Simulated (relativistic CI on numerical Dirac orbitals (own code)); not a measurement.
## Radial parameters of Cn²⁰⁺

Calculated at this level of theory: Dirac-Coulomb-Breit CI, KLI orbitals optimised for each configuration, model QED, unscaled Slater integrals (own radial code, finite nucleus).

Slater integrals F^k, G^k are unscaled and averaged over j, outside the closed core [Xe] 4f14 5d10 6p6; ζ comes from projecting the Hamiltonian with its Breit term on Σ l·s of the shell.

- 5f⁶6s²: F^2(5f,5f) = 161090, F^4(5f,5f) = 109180, F^6(5f,5f) = 81977, ζ(5f) = 17520 cm⁻¹; <r>(5f) = 0.6341, <r^2>(5f) = 0.4586 (bohr units).
- 5f⁸: F^2(5f,5f) = 159800, F^4(5f,5f) = 108240, F^6(5f,5f) = 81236, ζ(5f) = 17125 cm⁻¹; <r>(5f) = 0.6394, <r^2>(5f) = 0.4664 (bohr units).
- 5f⁷6s: F^2(5f,5f) = 160440, F^4(5f,5f) = 108710, F^6(5f,5f) = 81607, ζ(5f) = 17322, G^3(5f,6s) = 61848 cm⁻¹; <r>(5f) = 0.6367, <r^2>(5f) = 0.4625, <r>(6s) = 0.8412, <r^2>(6s) = 0.7846 (bohr units).

Averages of the first 6 configurations, taken without configuration mixing, which lowers the lowest level and can move excited configurations by several eV; other configurations of the list can lie among them:

| Configuration | Parity | States | Average energy above the lowest level (eV) |
| --- | --- | --- | --- |
| 5f⁶6s² | even | 3003 | 32.7 |
| 5f⁸ | even | 3003 | 110.7 |
| 5f⁷6s | odd | 6864 | 70.4 |
| 5f⁷7s | odd | 6864 | 316.1 |
| 5f⁴6s²7s² | even | 1001 | 465.6 |
| 5f⁶7s² | even | 3003 | 531.3 |

The calculation behind this needed 1.7 s of wall time on one thread (processor not recorded).
